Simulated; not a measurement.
Reactions of GeH$_{4}$O$_{2}$Si, SMILES `[OH][Ge][O][SiH3]`.

Program: an electronic-structure code. Geometries: PBE0-D4/def2-TZVP. ΔE: electronic, gas phase. CCSD(T)/CBS is the MP2 limit (def2-TZVPP, def2-QZVPP) plus CCSD(T) − MP2 in def2-TZVPP, frozen cores. This one scheme is used for every species. def2 core potentials past Kr. For Br, Ge, Sn outer-core shells are correlated without core-valence functions, which leaves a few kJ/mol of doubt a bond. Scalar relativity is left out up to krypton. Each species was taken in one conformer, which may not be the lowest.

Question: Order these by ΔE at CCSD(T)/CBS, lowest first. (Best estimate.)
A. `[OH][Ge][O][SiH3]` + `N[CH2][GeH3]` → `[SiH3]N[CH2][GeH3]` + `[OH][Ge][OH]`
B. `[OH][Ge][O][SiH3]` + `NC(=O)S` → `O=C(S)N[SiH3]` + `[OH][Ge][OH]`
C. `[OH][Ge][O][SiH3]` + `O[SiH](O)Br` → `O[SiH](Br)O[SiH3]` + `[OH][Ge][OH]`
D. `[OH][Ge][O][SiH3]` + `[NH2][SnH2][OH]` → `[OH][SnH2][NH][SiH3]` + `[OH][Ge][OH]`
E. `[OH][Ge][O][SiH3]` + H₂ → `[OH][GeH]` + `O[SiH3]`

Answer: C (+0.02 eV), D (+0.43 eV), B (+0.54 eV), A (+0.64 eV), E (+1.14 eV).

Largest T1 diagnostic: 0.016, for `[OH][GeH]`.

Wall-clock times of runs on species here: PBE0-D4/def2-TZVP vibrational analysis (11 runs), 0.15 s to 3 min each. They ran on 2 to 4 threads of various AMD EPYC, Arm Neoverse and Intel Xeon processors (where recorded). Some shared hosts; development build.
